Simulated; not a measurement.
The uranium ion U51+, 41 electrons, occupied as [Kr] 4d5.

Method: Dirac Kohn-Sham, relativistic LDA (MacDonald-Vosko exchange, VWN5 correlation), spin-unpolarised, spherical densities, finite nucleus; open shells fill j = l - 1/2 first; Fermi nuclear charge, rms radius 5.8571 fm; computed with a radial shooting solver on a logarithmic mesh with Libxc functionals.

Energy parts (eV):
| part | energy |
|---|---|
| total | -710498.04 |
| kinetic | 875475.35 |
| electron-nucleus | -1721988.22 |
| Hartree | 143886.97 |
| exchange-correlation | -7872.14 |

Orbitals (lengths in bohr, moments of r in powers of bohr; <r^-3> diverges for s and p1/2; r(max) is where P^2 peaks):
| orbital | occ. | eigenvalue (eV) | r(max) | <r^4> | <r^-3> |
|---|---|---|---|---|---|
| 1s1/2 | 2 | -117346.5 | 0.008182 | 2.001e-07 | - |
| 2s1/2 | 2 | -24056.80 | 0.04882 | 0.00002705 | - |
| 2p1/2 | 2 | -23322.89 | 0.03483 | 0.00001544 | - |
| 2p3/2 | 4 | -19554.45 | 0.04371 | 0.00002892 | 34980 |
| 3s1/2 | 2 | -7951.953 | 0.1370 | 0.0009173 | - |
| 3p1/2 | 2 | -7620.801 | 0.1267 | 0.0007723 | - |
| 3p3/2 | 4 | -6729.878 | 0.1440 | 0.001197 | 8939 |
| 3d3/2 | 4 | -6208.383 | 0.1105 | 0.0007444 | 1593 |
| 3d5/2 | 6 | -6025.123 | 0.1151 | 0.0008434 | 1230 |
| 4s1/2 | 2 | -3629.264 | 0.2924 | 0.01381 | - |
| 4p1/2 | 2 | -3480.972 | 0.2866 | 0.01337 | - |
| 4p3/2 | 4 | -3191.886 | 0.3146 | 0.01861 | 3004 |
| 4d3/2 | 4 | -2962.247 | 0.2971 | 0.01672 | 531.7 |
| 4d5/2 | 1 | -2903.015 | 0.3045 | 0.01821 | 404.5 |
| 5s1/2 | 0 | -2062.205 | 0.5262 | 0.1146 | - |
| 5p1/2 | 0 | -1990.550 | 0.5267 | 0.1168 | - |
| 5p3/2 | 0 | -1865.624 | 0.5654 | 0.1508 | 1328 |

The highest occupied level is 4d5/2 at -2903.0 eV. The electron density at the nucleus is 6.026e+06 e/bohr^3. The density falls to 0.001 e/bohr^3 at r = 0.86 bohr. For comparison, the ionisation energy in NIST's Atomic Spectra Database is 2938 eV (theoretical). In exact Kohn-Sham theory the highest level is minus the ionisation energy; the functional's error, spin-orbit coupling or QED terms that a run lacks, the filling of open shells and the uncertainty of a tabulated value can all part the two. Summed over all electrons, <r^2> = 1.842 bohr^2, which gives a Langevin (diamagnetic) susceptibility term of -1.46 x 10^-6 cm^3/mol.

Beside tabulated values, note that spin-unpolarised runs miss the spin-polarisation part of the exchange energy of open shells.

Run time: the run behind this took 0.11 s of wall time on one thread (processor not recorded).
